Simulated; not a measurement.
Trial structure: Al(Me)(OSiH3) (intended: SMILES [CH3][Al][O][SiH3]), all coordinates scaled by 1.25.

```xyz
10

Al     0.1043    -0.0156     1.3992
C     -1.8260     1.4624     2.1576
H     -2.4739     0.8290     3.1820
H     -2.7532     1.7509     1.1976
H     -1.3622     2.6515     2.6510
O      0.9005    -0.6969    -0.4356
Si     1.6976    -1.3659    -2.1994
H      0.3550    -2.2139    -3.1049
H      3.0526    -2.5093    -1.7525
H      2.3052     0.1078    -3.0951
```
Charge 0, spin multiplicity 2.

Q: What does the optimisation end at, by PBE0/def2-TZVP, unrestricted?

A: After 52 energy evaluations the energy has fallen by 192.3 kcal/mol and the intended bonds are there. Against the start: Newly counted as bonds: Al1–C2 (2.55 → 1.97 Å), C2–H3 (1.37 → 1.09 Å), C2–H4 (1.37 → 1.09 Å), C2–H5 (1.37 → 1.09 Å), Si7–H8 (1.83 → 1.49 Å), Si7–H9 (1.83 → 1.49 Å), Si7–H10 (1.83 → 1.49 Å). The end point (Cs): minimum.

Final geometry:
```xyz
10

Al    -0.0172    -0.3080     1.3120
C     -1.3895     1.0563     1.6692
H     -1.6827     1.1000     2.7189
H     -2.2754     0.8411     1.0629
H     -1.0069     2.0369     1.3680
O      0.5053    -0.4641    -0.2947
Si     1.2826    -0.9513    -1.6364
H      0.3080    -1.4889    -2.6234
H      2.2739    -2.0173    -1.3236
H      2.0020     0.1954    -2.2532
```

At the end point <S²> = 0.75. Bonds are judged by distance (1.2 times the sum of covalent radii, 1.32 for bridging hydrogen, 1.5 where pieces are held stiffly; atoms across a flat four-ring of two O, N, S or halogen bridges, and doubly bridged s-block atoms, are not joined).
